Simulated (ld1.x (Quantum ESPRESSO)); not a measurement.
Building the TM potential for Cf (Z = 98) (PBE, scalar-relativistic).

ld1.x (Quantum ESPRESSO) 7.5 input, shortened:

```
&input
   title='Cf', zed=98., rel=1, dft='PBE', iswitch=3,
   config='[Rn] 5f10 6d0.5 7s1.5 7p0'
 /
 &inputp
   pseudotype=2, tm=.true., lloc=3,
   nlcc=.true., rcore=0.90
 /
4
7S  1  0   1.50   0.00  3.55  3.55  0.0
6P  2  1   6.00   0.00  2.00  2.00  0.0
6D  3  2   0.50   0.00  4.20  4.20  0.0
5F  4  3  10.00   0.00  1.42  1.42  0.0
 &test
   configts(1)='5f10 6p6 6d0.5 7s1.5 7p0'
 /
```

All-electron outer shells of the reference configuration (PBE, scalar-relativistic, ld1.x):

```tsv
shell	level (eV)	outermost node (bohr)	outermost maximum (bohr)
5d	-126.36	0.39	0.71
6s	-56.19	0.69	1.18
6p	-24.06	0.79	1.44
7s	-3.99	1.56	3.29
5f	-3.98	0.38	0.87
7p	-0.94	2.06	5.16
6d	-0.78	0.95	2.44
```

Calculated quality:

```json
{
  "Cutoffs needed": "140 Ry and 160 Ry (the cutoffs (Ry, on a coarse ladder) from which the occupation-weighted sum of valence levels, in a spherical-Bessel basis at the reference potential, stays within 10 and 1 mRy of its value at 400 Ry)",
  "Ghost test": "ghost states, extra bound levels that the all-electron valence spectrum of the same l lacks: s at -476.6 eV, p at -145.1 eV, s at -120.2 eV, d at -37.2 eV; a true bound ghost makes a file unfit for plane-wave use (spherical-Bessel basis up to 400 Ry, 20 bohr box)",
  "Largest excitation error": "-197 meV (all-electron minus pseudo) for 5f11 6p6 6d0 7s0 7p0, out of 7 test configurations"
}
```

Generation and tests took about 2.6 s on one core of a shared server CPU.
